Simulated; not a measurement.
Cm34+, configuration [Kr] 4d10 4f14 5s2. Calculated with a radial shooting solver on a logarithmic mesh with Libxc functionals: scalar-relativistic Kohn-Sham, exchange-only LDA, spin-polarised, spherical densities, point nucleus.

Unscreened Slater integrals over Kohn-Sham orbitals (cm^-1). They are taken over the spin-up orbitals.

integral    value
F0(5s,5s)  349020
F0(5s,4f)  417410
G3(5s,4f)   48776
F0(5s,4d)  414350
G2(5s,4d)   51000
F0(5s,4p)  416560
G1(5s,4p)   42161
F0(4f,4f)  631370
F2(4f,4f)  330780
F4(4f,4f)  214880
F6(4f,4f)  156890
F0(4f,4d)  610670
F2(4f,4d)  304570
F4(4f,4d)  197710
G1(4f,4d)  325760
G3(4f,4d)  219820
G5(4f,4d)  160010
F0(4f,4p)  618620
F2(4f,4p)  313170
G2(4f,4p)  258180
G4(4f,4p)  186330
F0(4d,4d)  600800
F2(4d,4d)  306520
F4(4d,4d)  207530
F0(4d,4p)  607590
F2(4d,4p)  311910
G1(4d,4p)  392090
G3(4d,4p)  248980
F0(4p,4p)  615930
F2(4p,4p)  321140

The run behind this took 0.31 s of wall time on one thread (processor not recorded).
